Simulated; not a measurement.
Reaction (redistribution): `[NH2][SnH2][F]` + `N#CB(F)Cl` → `N#[C][SnH2][F]` + `NB(F)Cl`

Gas-phase electronic energies from the program, PBE0-D4/def2-TZVP geometries. CCSD(T)/CBS adds triple-zeta CCSD(T) − MP2 to the extrapolated MP2 energy (def2 sets, frozen cores). This one scheme is used for every species. DFT in def2-TZVPP. def2 core potentials past Kr. For Sn outer-core shells are correlated without core-valence functions, which leaves a few kJ/mol of doubt a bond. Each species was taken in one conformer, which may not be the lowest.

CCSD(T)/CBS gives -101.9 kJ/mol.

Another level gave -102.9 kJ/mol. Which?
A. PBE0-D4/def2-TZVPP
B. HF/def2-TZVPP
C. PBE-D4/def2-TZVPP
D. CCSD/def2-TZVPP

A. PBE0-D4 -102.9, PBE-D4 -93.6, CCSD/def2-TZVPP -107.0, HF/def2-TZVPP -117.9 kJ/mol.

Largest T1 diagnostic among the species: 0.014.

From PBE to PBE0 (25 % exact exchange), in def2-TZVPP and without D4, ΔE moves by −9.3 kJ/mol. In def2-TZVPP, CCSD(T) changes the Hartree–Fock value by +13.8 kJ/mol (the triples alone add +2.9 kJ/mol) and MP2 changes it by +15.7 kJ/mol.

CCSD(T)/CBS has its own doubt, a few kJ/mol and more with outer-core shells, so smaller differences from it don't rank the levels.

Wall times of runs on species here (5 to 7 atoms): PBE-D4/def2-TZVPP single point (4 runs), 1.5 to 2.6 s each; PBE0-D4/def2-TZVP vibrational analysis (3 runs), 48 to 89 s each. They ran on 2 threads of AMD EPYC 7R13 (where recorded). Some hosts were shared with other jobs. The program was a development build.
